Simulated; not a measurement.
## ThOS in a box, plane waves

DFT PBE, spin-orbit coupling, plane waves, PAW, molecule in a box. The geometry was relaxed with Gaussian bases (B3LYP; Th Stuttgart RSC 1997 with ECP60, O def2-SVP, S def2-SVP).

```yaml
crystal:
  lattice:
    - [10.21, 0.0, 0.0]
    - [0.0, 9.0, 0.0]
    - [0.0, 0.0, 12.68]
  atoms:
    - { symbol: Th, position: [0.44074437, 0.5, 0.53194401] }
    - { symbol: O, position: [0.55932713, 0.5, 0.64491246] }
    - { symbol: S, position: [0.53915475, 0.5, 0.35488959] }
basis:
  ecutwfc: 420
  ecutrho_ratio: 4
kpoints:
  mp_grid: { grid: [1, 1, 1] }
hamiltonian:
  xc: pbe
scf:
  occupations: { method: gaussian, width: 0.01 }
output:
  forces: true
  eigenvalues: true
  populations: true
  hubbard: { sites: [{ species: Th, l: f }] }
  write_density: true
  write_potential: true
  elf: true
  volumetric_format: npy
magnetization:
  noncollinear: true
  spin_orbit: true
```

Command:
```sh
dft run input.yaml --threads 2 --pin off --max-ram 5120MiB --backend cpu --events-out ev --progress --plain --runs-dir out
```
It took 11 s on 2 threads of Arm Neoverse V1, with other jobs on the host, peak memory 1.5 GiB.

(1) How does the SCF go?

(2) Which levels lie next to the highest filled one (eV, counted from it)?

(3) How is the f shell of Th1 filled?

(4) What forces are left at this geometry, relaxed with Gaussian bases (eV/Å)?

The forces come from the other functional as well as from the basis.

Results:

(1) 
```
SCF iter   1: F=—  HF=-14783.214496 eV  |F-HF|=—  |Δ(HF+E_count)|=         —  Δρ=3.27e-2
preconditioner: auto → Resta (q_TF=auto, 1.428 Å⁻¹)  ε∞=1.3  [insulator: Δε(μ)=4.320 eV  Ē_g=7.226 eV  σ=0.010 eV  W_gap=1.00  n_s
spin=Noncollinear: Resta preconditioning applied to the charge; magnetization (m_x, m_y, m_z) channels mix plain (no charge-respon
SCF iter   2: F=—  HF=-14777.556898 eV  |F-HF|=—  |Δ(HF+E_count)|=    5.66e0  Δρ=1.31e-2
SCF iter   3: F=—  HF=-14776.893917 eV  |F-HF|=—  |Δ(HF+E_count)|=   6.63e-1  Δρ=6.42e-3
...
SCF iter   7: F=—  HF=-14776.687895 eV  |F-HF|=—  |Δ(HF+E_count)|=   5.12e-4  Δρ=3.82e-4
SCF iter   8: F=—  HF=-14776.687115 eV  |F-HF|=—  |Δ(HF+E_count)|=   7.80e-4  Δρ=9.59e-5
SCF iter   9: F=—  HF=-14776.687078 eV  |F-HF|=—  |Δ(HF+E_count)|=   3.72e-5  Δρ=1.22e-5
SCF iter  10: F=—  HF=-14776.687135 eV  |F-HF|=—  |Δ(HF+E_count)|=   5.67e-5  Δρ=3.36e-6
SCF iter  11: F=-14776.687135 eV  HF=-14776.687135 eV  |F-HF|=1.84e-8  |Δ(HF+E_count)|=   2.00e-8  Δρ=1.23e-6
```

(2) Filled: -2.43, -2.43, -1.93, -1.93, -0.48, -0.48, -0.37, -0.37, 0.00, 0.00. Empty: 1.65, 1.65, 2.54, 2.54, 3.00, 3.00, 3.14, 3.14.

(3) Natural occupations, full = 1; spinor: 0.00, 0.00, 0.00, 0.00, 0.03, 0.03, 0.04, 0.04, 0.08, 0.08, 0.11, 0.11, 0.16, 0.16; in all 0.84 e. Spin moment (0.00, 0.00, 0.00) μB, orbital moment (0.00, 0.00, 0.00) μB.

(4) 
```
Th   0.06  0.00 -0.08
O   -0.03  0.00 -0.07
S   -0.04  0.00  0.15
```
